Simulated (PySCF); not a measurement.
## Radial density of Po⁺ (polonium, charge +1)

TPSS, [Xe] 4f14 5d10 6s2 6p2 6d1, one real determinant (an excited configuration). All numbers are calculated (PySCF 2.14, the spin-free X2C one-electron Hamiltonian (Gaussian nucleus), in aug-cc-pwCVTZ-DK3 (11s10p8d5f1g, 125 functions)).

```csv
r (bohr),4πr²ρ (e/bohr),4πr²(ρα − ρβ)
0.0147,110.1,0.0094
0.0247,110.1,0.0223
0.0416,156.7,0.0200
0.0699,134.1,-0.0004
0.118,145.8,0.0451
0.198,101.9,-0.0011
0.333,103.0,0.0838
0.560,44.30,0.0898
0.942,24.29,0.0686
1.58,7.179,0.5675
2.66,1.834,1.0990
4.48,0.3575,0.3433
7.54,0.03341,0.0334
12.7,1.083e-05,0.0000
```

Densities and radii are taken from the X2C orbitals without a picture-change correction, which distorts them close to the nucleus.

⟨L²⟩ = 7.81 against 12 for a pure F term, so this real determinant mixes terms. Spin-orbit coupling is strong in this species (close to jj coupling), so the high-spin LS determinant is a model state, not a physical level. The outer electron is Rydberg-like, and this basis confines it to a smaller radius and binds it less than a complete one would.
